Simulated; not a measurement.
## Two structures, one formula

The two ends of one reaction step of CH6OSSn, closed shell (PBE0-D4/def2-TZVP).

A:

```
10
angstrom
Sn -1.2334 0.3856 0.3667
O 0.3514 -0.6705 0.8375
C 1.1801 -1.1735 -0.1807
S -0.5312 2.2443 -0.9757
H 0.0661 2.8647 0.0555
H -1.8434 0.8668 1.8756
H -2.2564 -0.5522 -0.6237
H 2.0279 -1.6804 0.2894
H 1.5764 -0.3797 -0.8276
H 0.6625 -1.9052 -0.8173
```

B:

```tsv
atom	x (Å)	y (Å)	z (Å)
Sn1	-1.5987	0.8083	0.2069
O2	0.5724	0.0824	0.5585
C3	1.1696	-0.9472	-0.2349
S4	-0.7995	2.7777	-0.4877
H5	0.9129	0.9567	0.2858
H6	-2.2022	0.4738	1.7734
H7	-2.0009	-0.5001	-0.8318
H8	2.2409	-0.9892	-0.0343
H9	0.9946	-0.7748	-1.2995
H10	0.7110	-1.8877	0.0635
```

Program: an electronic-structure code. Basis: def2-TZVPP. Cores are frozen in the correlated methods. Filled d shells of the heavier atoms are correlated. Core potentials replace the inner electrons of the atoms past krypton. The def2 sets are not built for correlating such inner shells, so the correlated values are less sure here. B3LYP uses VWN-RPA correlation.

Task: Which structure is lower at CCSD(T), and by how much? (To be estimated.)

Result: The calculation gives: A, by 63.2 kJ/mol (electronic energy, against the other). By their contacts, A is CH₆OSSn ([CH3][O][SnH2][SH]) and B is CH₆OSSn ([CH3][OH][SnH2][S]).

All methods give the same order:

```tsv
method	E(B) − E(A) (kJ/mol)
SPW92	50.8
PBE-D4	53.4
BLYP-D4	54.7
r2SCAN-D4	58.8
B97M-V	59.4
PBE0-D4	57.8
B3LYP-D4	58.4
r2SCAN0-D4	59.6
BHLYP-D4	63.5
CAM-B3LYP-D4	65.6
wB97X-V	69.5
wB97M-V	61.3
B2PLYP	60.1
PBE-QIDH	62.0
RPA on PBE	66.6
HF	67.9
MP2	61.8
CCSD	66.0
CCSD(T)	63.2
```

No T1 diagnostic of these runs exceeds 0.015.

Labels in which every atom is bracketed show which atoms are joined, not bond orders.

For scale, one of the runs: CCSD(T)/def2-TZVPP, 238 basis functions, launched by `dft run in.yaml --threads 8 --pin off --events-out ev --progress --plain --max-ram 19148MiB`. The run took 25 s on 8 CPU threads of an Intel Xeon 6975P-C (shared host), with 5.4 GiB of host memory at its peak.
